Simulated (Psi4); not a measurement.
H2Al2F4, singlet, at a GFN2-xTB geometry (such geometries of metal compounds can be far from the true shape). Base run: MP2/def2-SV(P) (Psi4).

Input for Psi4:
```
memory 2 GB

molecule {
0 1
  Al    1.26903139    0.00083624   -0.00193853
  Al   -1.26903139   -0.00083624    0.00193853
  H    -0.00079798    1.21336250    0.00103382
  F     2.03250066    0.00011001    1.43973092
  F     2.02809100    0.00256577   -1.44593373
  H     0.00079798   -1.21336250   -0.00103382
  F    -2.02809100   -0.00256577    1.44593373
  F    -2.03250066   -0.00011001   -1.43973092
}

set basis def2-sv(p)
set freeze_core true

energy('mp2')
print_variables()
```

All variants below ran on the same shared machine, one core each. Differences are taken from the largest basis of the def2 family in the series, which isn't the basis-set limit (def2-QZVPP: -1.283185 Eh). The cheapest run took very roughly 4 core-seconds.

```csv
setting,basis functions,"cost, times the cheapest (rough)",difference in MP2 correlation energy (mEh)
def2-SV(P),96,1,417.4
def2-SVP,102,1,400.9
def2-TZVP,210,2,119.1
def2-TZVPP,236,2,111.4
def2-QZVPP,428,8,reference
```

Times come from a shared machine, hold the start-up and are rough. Total energies converge more slowly with the basis than energy differences do.
